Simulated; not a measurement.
The numbers below are computed, except where a source is named.
All-electron atom: the carbon ion C+ in [He] 2s2 2p1. Level of theory: Dirac Kohn-Sham, PBE, spin-unpolarised, spherical densities, finite nucleus; open shells are shared between the two j in proportion to 2j + 1; Fermi nuclear charge, rms radius 2.4702 fm (a radial shooting solver on a logarithmic mesh with Libxc functionals).

Unscreened Slater integrals over Kohn-Sham orbitals (cm^-1). Large and small components are both included.

F0(2p3/2,2p3/2): 133960
F2(2p3/2,2p3/2): 61512
F0(2p3/2,2p1/2): 134000
G2(2p3/2,2p1/2): 61517
F0(2p3/2,2s1/2): 134610
G1(2p3/2,2s1/2): 83107
F0(2p3/2,1s1/2): 189960
G1(2p3/2,1s1/2): 19541
F0(2p1/2,2p1/2): 134040
F0(2p1/2,2s1/2): 134650
G1(2p1/2,2s1/2): 83117
F0(2p1/2,1s1/2): 190090
G1(2p1/2,1s1/2): 19566
F0(2s1/2,2s1/2): 136100
F0(2s1/2,1s1/2): 191900
G0(2s1/2,1s1/2): 14253
F0(1s1/2,1s1/2): 765730

Time and hardware: the calculation behind this took 0.06 s (wall time) on one thread (processor not recorded).
